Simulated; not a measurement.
The numbers below are computed, except where a source is named.
Species: Am XLIV. Configuration: [Kr] 4d10 4f6 (the NIST ground configuration). Level of theory: non-relativistic Kohn-Sham, LDA (Slater exchange, Perdew-Wang correlation), spin-unpolarised, spherical densities, point nucleus; relativity is left out, which matters for an element this heavy (a radial shooting solver on a logarithmic mesh with Libxc functionals).

Normalised radial functions P(r) = r R(r), r in bohr:

```
   r/bohr * 3d, o 4s (the largest magnitude, 2.82, reaches the edge; | marks zero, & curves that meet)
0.0006843                             *o
 0.000891                             *o
 0.001151                             * o
 0.001487                             * o
 0.001921                             *  o
 0.002501                             *  o
  0.00323                             *   o
 0.004173                             *   o
 0.005434                             *    o
 0.007019                             *    o
 0.009067                             *    o
  0.01171                             |*   o
  0.01525                             |* o
   0.0197                             o *
  0.02545                          o  |   *
  0.03314                      o      |     *
   0.0428                    o        |         *
  0.05529                      o      |               *
  0.07142                           o |                    *
    0.093                             |      o                  *
   0.1201                             |           o              *
   0.1552                             |        o             *
   0.2021                          o  |               *
    0.261             o               |       *
   0.3372         o                   |  *
   0.4356               o             |*
   0.5672                       o     *
   0.7326                            o*
   0.9464                             &
    1.232                             &
    1.592                             &
```

3d: eigenvalue -5679.9 eV, 0 radial nodes, <r> = 0.135 bohr, 90 % of the charge inside 0.207 bohr. 4s: eigenvalue -2780.0 eV, 3 radial nodes at r = 0.0202, 0.0754, 0.191 bohr, <r> = 0.333 bohr, 90 % of the charge inside 0.471 bohr.

Time and hardware: the run behind this took 0.08 s of wall time on one thread (processor not recorded).
